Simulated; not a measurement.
Reactions of `[SiH3][CH2][AlH][GaH2]`.

Program: an electronic-structure code. Geometries: PBE0-D4/def2-TZVP. ΔE: electronic, gas phase. CCSD(T)/CBS is the MP2 limit (def2-TZVPP, def2-QZVPP) plus CCSD(T) − MP2 in def2-TZVPP, frozen cores. This one scheme is used for every species. For Br, Ga, Se outer-core shells are correlated without core-valence functions, which leaves a few kJ/mol of doubt a bond. Scalar relativity is left out up to krypton. Each species was taken in one conformer, which may not be the lowest. Close contacts that the SMILES don't draw, and that count in the energies: Ga···O 2.22 Å in `CO[CH2][AlH][GaH2]`.

Q: Order these by ΔE at CCSD(T)/CBS, lowest first. (Best estimate.)
A. `[SiH3][CH2][AlH][GaH2]` + H–F → `F[CH2][AlH][GaH2]` + SiH₄
B. `[SiH3][CH2][AlH][GaH2]` + CH₃OH → `C[O][GaH2]` + `[AlH2][CH2][SiH3]`
C. `[SiH3][CH2][AlH][GaH2]` + NH₃ → `[NH2][AlH][CH2][SiH3]` + `[GaH3]`
D. `[SiH3][CH2][AlH][GaH2]` + `FC=[Se]` → `[SiH3]C=[Se]` + `F[CH2][AlH][GaH2]`
E. `[SiH3][CH2][AlH][GaH2]` + `CN([SiH3])CF` → `C[N]([GaH2])CF` + `[SiH3][CH2][AlH][SiH3]`
F. `[SiH3][CH2][AlH][GaH2]` + HBr → `[SiH3][CH2][AlH][Br]` + `[GaH3]`
G. `[SiH3][CH2][AlH][GaH2]` + CH₃OH → `CO[CH2][AlH][GaH2]` + SiH₄
H. `[SiH3][CH2][AlH][GaH2]` + `N[SiH3]` → `N[SiH2][GaH2]` + `[AlH2][CH2][SiH3]`

A: F (-145.6 kJ/mol), C (-70.0 kJ/mol), B (-41.2 kJ/mol), E (+7.6 kJ/mol), H (+18.7 kJ/mol), D (+71.5 kJ/mol), G (+89.1 kJ/mol), A (+133.5 kJ/mol).

Largest T1 diagnostic: 0.016, for `FC=[Se]`.

Wall-clock times of runs on species here: PBE0-D4/def2-TZVP vibrational analysis (17 runs), 1.2 s to 2.8 min each. They ran on 2 to 4 threads of various AMD EPYC, Arm Neoverse and Intel Xeon processors (where recorded), plus one NVIDIA H100 GPU for one of the runs. Some shared hosts and GPUs; development build.
